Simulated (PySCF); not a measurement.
## ³¹P chemical shifts

[PySCF 2.14: coordinates at the GFN2-xTB level; shieldings: GIAO PBE0/pcSseg-1; relativity neglected; averaged over atoms made equivalent by symmetry, fast rotation or ring inversion; isolated molecule; one conformer]

Shieldings were converted by a linear fit to measured shifts: ³¹P (scatter 18.1 ppm rms vs H3PO4, solution or neat liquid). Occasional misses reach two or three times the rms, and more in compound classes unlike the fitted ones.

Task: Give the ³¹P shifts of `FC[C@@H]1C[C@H]1[SiH2][SiH2]P`, `CCN(C)[SiH2]P`, `FCC/C(=C\[SiH3])[SiH2]P`, `F[C@H]1C[C@H]([SiH2][SiH2]P)C1`.

Result: 
```
                      compound                   environment  δ (ppm)
 FC[C@@H]1C[C@H]1[SiH2][SiH2]P  phosphorus bonded to Si, 2 H   -255.1
                 CCN(C)[SiH2]P  phosphorus bonded to Si, 2 H   -247.3
       FCC/C(=C\[SiH3])[SiH2]P  phosphorus bonded to Si, 2 H   -247.7
F[C@H]1C[C@H]([SiH2][SiH2]P)C1  phosphorus bonded to Si, 2 H   -252.9
```

Task: Order these by ³¹P shift, lowest first.
A. C#Cc1pcc(C=O)s1
B. C#CC(=O)C(=O)[SiH2][SiH2]P
C. CCC1(CF)[SiH2]P[SiH2]1

Result: C (-262.2 ppm, phosphorus bonded to 2 Si, H, in a 4-membered ring), B (-229.0 ppm, phosphorus bonded to Si, 2 H), A (235.9 ppm, phosphorus bonded to 2 C, in a 5-membered ring).

Time and hardware: 7 timed runs behind this (PBE0/pcSseg-1 NMR shielding; inputs of 12 to 20 atoms) took 25 s to 2.5 min of wall time each (median 50 s), on one thread of various Arm Neoverse and Intel Xeon processors (where recorded). Some hosts were shared with other jobs, which can slow a run.
